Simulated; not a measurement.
# Reading a saddle point

A first-order saddle point of C₂H₈BFO, closed shell, PBE0-D4/def2-TZVP, with one imaginary mode of 870i cm⁻¹:

B1  (0.025, 0.032, -0.142)
F2  (-0.875, 0.888, -1.332)
C3  (1.116, 1.026, 0.392)
C4  (-1.003, -0.701, 0.798)
H5  (-0.271, 0.059, -1.802)
O6  (0.504, -0.791, -1.336)
H7  (1.696, 1.483, -0.413)
H8  (1.819, 0.494, 1.042)
H9  (0.670, 1.826, 0.988)
H10  (-1.515, 0.009, 1.452)
H11  (-0.482, -1.409, 1.452)
H12  (-1.774, -1.255, 0.252)
H13  (0.090, -1.660, -1.351)
(Å)

Computed with an electronic-structure code (basis: def2-TZVPP and def2-QZVPP); correlated methods freeze the cores. Extrapolation: Hartree–Fock as exp(−7.88 √X), correlation as X^−2.97.

(1) Which contacts change along the imaginary mode, and what lies on either side? (Judge from chemistry; the calculation decides.)

(2) Which side is lower, and how far does the saddle lie above each? (Judge from chemistry; the value comes from the calculation.)

T1 diagnostic: at most 0.012.

Answers

(1) By the calculation: The step is C₂H₆BF ([CH3][B]([CH3])[F]) + H₂O → C₂H₇BO ([CH3][B]([CH3])[OH]) + HF, with the molecules in contact on both sides. Shortening one way: B1–O6, F2–H5; lengthening the same way: B1–F2, H5–O6.
```json
{"pair": "B1–O6", "one side (Å)": "1.88", "saddle (Å)": "1.53", "other side (Å)": "1.38"}
{"pair": "F2–H5", "one side (Å)": "2.58", "saddle (Å)": "1.13", "other side (Å)": "0.94"}
{"pair": "B1–F2", "one side (Å)": "1.38", "saddle (Å)": "1.72", "other side (Å)": "3.57"}
{"pair": "H5–O6", "one side (Å)": "0.96", "saddle (Å)": "1.24", "other side (Å)": "1.67"}
```

(2) Computed: The side with B1–O6, F2–H5 short is lower by 0.101 eV; the saddle lies 1.009 eV above it and 0.908 eV above the other (CCSD(T) at an estimated basis limit (MP2 extrapolated from triple and quadruple zeta, plus CCSD(T) − MP2 in triple zeta); electronic energies).

The step is the kind of ligand exchange by which a precursor binds to a hydroxyl group, or is hydrolysed, in atomic layer deposition of oxides.

Labels in which every atom is bracketed show which atoms are joined, not bond orders.

For scale, one of the runs: CCSD(T)/def2-TZVPP, 267 basis functions, launched by `dft run in.yaml --threads 8 --pin off --events-out ev --progress --plain --max-ram 19148MiB`. The run took 61 s on 8 CPU threads of a Oxide Virtual Turin-like (shared host), with 7.4 GiB of host memory at its peak.
